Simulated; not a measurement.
Reactions of `F[SiH](F)S[SiH2]Cl`.

Program: an electronic-structure code. Geometries: PBE0-D4/def2-TZVP. ΔE: electronic, gas phase. CCSD(T)/CBS is the MP2 limit (def2-TZVPP, def2-QZVPP) plus CCSD(T) − MP2 in def2-TZVPP, frozen cores. This one scheme is used for every species. DFT in def2-TZVPP. One conformer a species, not always the lowest.

```
                                                                             reaction  CCSD(T)/CBS(def2) (kJ/mol)
`F[SiH](F)S[SiH2]Cl` + `C=C[SiH2][SiH2]O` → `C=C[SiH2]S[SiH](F)F` + `O[SiH2][SiH2]Cl`                          -7
                                        `F[SiH](F)S[SiH2]Cl` → `F[Si]F` + `S[SiH2]Cl`                         210
                           `F[SiH](F)S[SiH2]Cl` + HCl → dichlorosilane + `F[SiH](F)S`                           ?
                           `F[SiH](F)S[SiH2]Cl` + CH₃OH → `CO[SiH2]Cl` + `F[SiH](F)S`                           ?
                `F[SiH](F)S[SiH2]Cl` + `C[SiH2]N` → `C[SiH2]N[SiH2]Cl` + `F[SiH](F)S`                         -12
                                 `F[SiH](F)S[SiH2]Cl` + H₂ → `F[SiH](F)S[SiH3]` + HCl                          77
                        `F[SiH](F)S[SiH2]Cl` + ethylene → `C=C[SiH2]S[SiH](F)F` + HCl                          86
                               `F[SiH](F)S[SiH2]Cl` + H–F → `F[SiH2]S[SiH](F)F` + HCl                         -38
                `F[SiH](F)S[SiH2]Cl` + `O[SiH2]O` → `O[SiH2]O[SiH](F)F` + `S[SiH2]Cl`                           ?
                          `F[SiH](F)S[SiH2]Cl` + `NBO` → `NBO[SiH2]Cl` + `F[SiH](F)S`                         -40
```

(1) Fill in the missing values. (Estimate.)

Largest T1 diagnostic: 0.015, for `F[Si]F`.

## Answers

(1) Computed: `F[SiH](F)S[SiH2]Cl` + HCl → dichlorosilane + `F[SiH](F)S`: -31.0 kJ/mol; `F[SiH](F)S[SiH2]Cl` + CH₃OH → `CO[SiH2]Cl` + `F[SiH](F)S`: -40.9 kJ/mol; `F[SiH](F)S[SiH2]Cl` + `O[SiH2]O` → `O[SiH2]O[SiH](F)F` + `S[SiH2]Cl`: -73.6 kJ/mol.

Wall times of runs on species here (2 to 13 atoms): PBE0-D4/def2-TZVPP single point (22 runs), 0.05 to 5.5 s each on 2 to 4 threads, plus one NVIDIA H100 GPU for one of the runs; PBE0-D4/def2-TZVP vibrational analysis (18 runs), 0.15 s to 4.1 min each on 2 to 4 threads. They ran on various AMD EPYC, Arm Neoverse and Intel Xeon processors (where recorded). Some hosts and some GPUs were shared, so the times are rough. The program was a development build.
